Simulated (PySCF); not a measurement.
**Unknown compound**

An unknown has the formula C₈H₉N. Its calculated NMR data are:

¹H NMR (600 MHz, computed): δ 7.71 (d, 1H), 7.51 (m, 1H), 7.40 (d, 1H), 7.37 (s, 1H), 7.29 (d, 1H), 6.68 (d, 1H), 2.54 (s, 3H).

¹³C{¹H} NMR (computed): δ 157.4 (C), 153.8 (CH2), 144.3 (C), 134.8 (CH), 131.7 (CH), 130.3 (CH), 117.3 (CH), 24.1 (CH3).

[PySCF: PBE0/pcSseg-1 with gauge-including orbitals; coordinates at the GFN2-xTB level; a single conformation; isolated molecule; relativity neglected; averaged over atoms made equivalent by symmetry, fast rotation or ring inversion]

δ = σ(ref) − σ, references computed at the same level: ¹H (σref 31.72) and ¹³C (σref 186.93) vs TMS.

Q: Choose the structure that fits.
A. C=Nc1cccc(C)c1
B. C=C/C=C(\C=C)CC#N
C. C=CCc1ccccn1

A: A. 

Rings plus π bonds: 5 (1 ring in the answer). 8 carbon signals for 8 carbons: no two carbons are equivalent. Carbon types of the structure: 2 × C, 4 × CH, 1 × CH2, 1 × CH3, which accounts for all hydrogens. δC 157.4: aromatic carbon bearing nitrogen; the electronegative substituent deshields the carbon that carries it. δC 153.8: C=N carbon. δC 144.3: substituted aromatic carbon. δC 134.8, 131.7, 130.3, 117.3: aromatic CH. δH 2.54: hydrogen on a methyl carbon on an aromatic ring; benzylic-type position, deshielded by the ring.

The others: C=C/C=C(\C=C)CC#N would give 8 signals for carbon-bound and other non-exchanging H, not 7; C=CCc1ccccn1 would give 8 signals for carbon-bound and other non-exchanging H, not 7.

Shifts are as computed. Against solution values, carbons near 30 ppm lie about +3 ppm off and those near 130 ppm about +5 ppm (rms about the fit 2.1 ppm; single classes can miss by 10 ppm). Of 1328 compounds with measured shifts, 309 miss one by over three times the rms of a fit or turn the order of signals round; such compounds aren't used in these exercises. Signals without a measured value on file couldn't be tested in this way; 1H shifts scatter by 0.2 ppm about their fit, and single ones miss by 0.5 ppm. Multiplicities follow the n + 1 count of equivalent neighbours, as no J values were calculated; m marks all less simple cases, F and P coupling included.

Time and hardware: 3 timed runs behind this (PBE0/pcSseg-1 NMR shielding; inputs of 18 atoms) took 30 to 78 s of wall time each, on one thread of Arm Neoverse N1 or Arm Neoverse V2 (where recorded). Some hosts were shared with other jobs, which can slow a run.
